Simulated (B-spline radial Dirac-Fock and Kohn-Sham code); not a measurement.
**X-ray emission lines of Th⁸⁺**

System: the Th⁸⁺ ion, [Xe] 4f14 5d10 6s2 6p2.

Input of the calculation (task.json; shells as n, l, electrons):

```json
{"items": [{
  "Z": 90,
  "q": 8,
  "cfg": [[1, 0, 2], [2, 0, 2], [2, 1, 6], [3, 0, 2], [3, 1, 6], [3, 2, 10], [4, 0, 2], [4, 1, 6], [4, 2, 10], [4, 3, 14], [5, 0, 2], [5, 1, 6], [5, 2, 10], [6, 0, 2], [6, 1, 2]],
  "A": 232,
  "rrms": 5.7848,
  "do": ["binding"]
}]}
```

Launch: `python xray_run.py task.json out`

Model: Dirac-Fock ΔSCF + Breit + QED. Program: a radial atomic solver. A line energy is the difference of two single-hole energies; the list is a selection of electric-dipole transitions between resolved j subshells. Correlation energy is missing from these numbers.

| line | energy (eV) | wavelength (Å) |
| --- | --- | --- |
| K-O3 | 109458.2 | 0.11327 |
| K-O2 | 109411.6 | 0.11332 |
| Kβ2' (K-N3) | 108671.3 | 0.11409 |
| Kβ2'' (K-N2) | 108467.4 | 0.11431 |
| Kβ1 (K-M3) | 105590.5 | 0.11742 |
| Kβ3 (K-M2) | 104806.4 | 0.11830 |
| Kα1 (K-L3) | 93343.3 | 0.13283 |
| Kα2 (K-L2) | 89950.6 | 0.13784 |
| Lγ4 (L1-O3) | 20292.6 | 0.61098 |
| L1-O2 | 20245.9 | 0.61239 |
| L2-P1 | 19664.2 | 0.63051 |
| Lγ6 (L2-O4) | 19603.5 | 0.63246 |
